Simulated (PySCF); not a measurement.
## PBE0 on At (astatine, neutral)

Configuration: [Xe] 4f14 5d10 6s1 6p6, 2S determinant (an excited configuration). Calculation: PySCF 2.14, in aug-cc-pVTZ-PP with ECP60MDF (6s5p4d2f, 55 functions); scalar relativity through the core potential.

```
Total energy                : -261.9926 hartree
One-electron energy         : -453.0306 hartree
Hartree (Coulomb) energy    : 210.3876 hartree
Exchange-correlation energy : -19.3496 hartree
⟨S²⟩                        : 0.7557
⟨L²⟩                        : 0.000
Sum of ⟨r⟩                  : 35.91 bohr
Sum of ⟨r²⟩                 : 71.32 bohr²
```

```tsv
shell	electrons	mean orbital energy (eV)	rms radius, mean of both spins (bohr)
5s α	1	-194.67	0.848
5s β	1	-194.38	0.848
5p α	3	-125.05	0.957
5p β	3	-124.84	0.957
5d α	5	-44.007	1.20
5d β	5	-43.640	1.20
6s α	1	-22.728	2.07
6p α	3	-8.826	2.76
6p β	3	-7.846	2.76
```

Energies and moments cover only the electrons outside the core potential. Spin-orbit coupling, which splits the p, d and f shells strongly at this Z, is absent.
